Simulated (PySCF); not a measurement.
# Löwdin shares of the frontier orbitals

Species: C₂H₅NSSi.
Z-matrix (Å and degrees, GFN2-xTB geometry), rows numbered from 1:
```
C 
N   1  1.2545
Si  2  1.7351  1  116.97
S   3  2.1628  2   95.99  1    -0.01
C   1  1.4926  2  123.86  3    -0.05
H   1  1.0872  2  119.81  3   179.95
H   3  1.4512  2  110.62  1   114.77
H   3  1.4512  2  110.50  1  -114.87
H   5  1.0915  1  110.43  2  -120.17
H   5  1.0914  1  110.45  2   120.35
```

Method used: TDDFT CAM-B3LYP/def2-SVPD, vertical, gas phase, core orbitals frozen in the response in PySCF 2.14.0, density-fitted response routines.

Frontier orbitals with the atoms that hold most of them (Löwdin shares over 4%, at most four atoms; ? is withheld):

```csv
orbital,ε (eV),atoms
HOMO-3,-10.72,"N2 36%, C1 24%, Si3 13%, H8 7%"
HOMO-2,-10.25,"S4 53%, Si3 15%, C1 10%, C5 9%"
HOMO-1,-8.91,"N2 58%, S4 12%, C1 10%, Si3 8%"
HOMO,?,?
LUMO,0.35,?
LUMO+1,0.74,"S4 34%, Si3 27%, C5 8%, H7 8%"
LUMO+2,1.13,"S4 33%, Si3 24%, C1 10%, C5 9%"
```

(1) Which atoms hold the LUMO, and with what shares?

(2) Which atoms hold the HOMO, and with what shares?

(3) What is the HOMO energy, and the HOMO–LUMO gap?

## Answers

(1) C1 (bonded to C, N and H) 38%; N2 (bonded to C and Si) 32%; Si3 (bonded to N, S and 2 H) 7%; C5 (bonded to C, S and 2 H) 7%. By element: carbon 45%, nitrogen 32%, silicon 7%.

(2) S4 (bonded to C and Si) 70%; C5 (bonded to C, S and 2 H) 11%; Si3 (bonded to N, S and 2 H) 9%.

(3) ε(HOMO) = -8.23 eV; the gap is 8.58 eV (0.3154 hartree).

Question: How does S1 compare with the orbital gap of 8.58 eV?

Answer: S1 is at 4.64 eV (f = 0.0011), 3.94 eV below the gap, made of HOMO-1→LUMO (96%). Its leading pair isn't HOMO and LUMO; the energies of that pair differ by 9.26 eV. 

Question: Give energy, strength and leading configuration of S1, S2, S3, S6 and S8, and follow the Löwdin shares of the leading atoms from the occupied to the empty orbital.

Answer: 
- S1 (4.64 eV, f 0.0011), HOMO-1→LUMO (96%): N2 58% → 32%, S4 12% → at most 8%, C1 10% → 38%
- S2 (5.49 eV, f 0.0096), HOMO→LUMO (99%): S4 70% → at most 8%, C5 11% → 7%, C1 at most 4% → 38%, N2 at most 4% → 32%
- S3 (5.53 eV, f 0.0010), HOMO→LUMO+1 (84%): S4 70% → 34%, C5 11% → 8%, Si3 9% → 27%
- S6 (6.51 eV, f 0.0078), HOMO-1→LUMO+1 (93%): N2 58% → at most 8%, S4 12% → 34%, Si3 8% → 27%
- S8 (7.16 eV, f 0.0004), HOMO-2→LUMO (94%): S4 53% → at most 8%, Si3 15% → 7%, C1 10% → 38%, N2 at most 10% → 32%

Löwdin shares depend on the basis, the more so with diffuse functions.

Run time: the TDDFT CAM-B3LYP/def2-SVPD run behind this (10 atoms in its input) took 52 s (wall time) on one thread of Intel Xeon at 2.5 GHz, with a peak memory of 0.67 GiB. The host was shared with other jobs, which can slow a run.
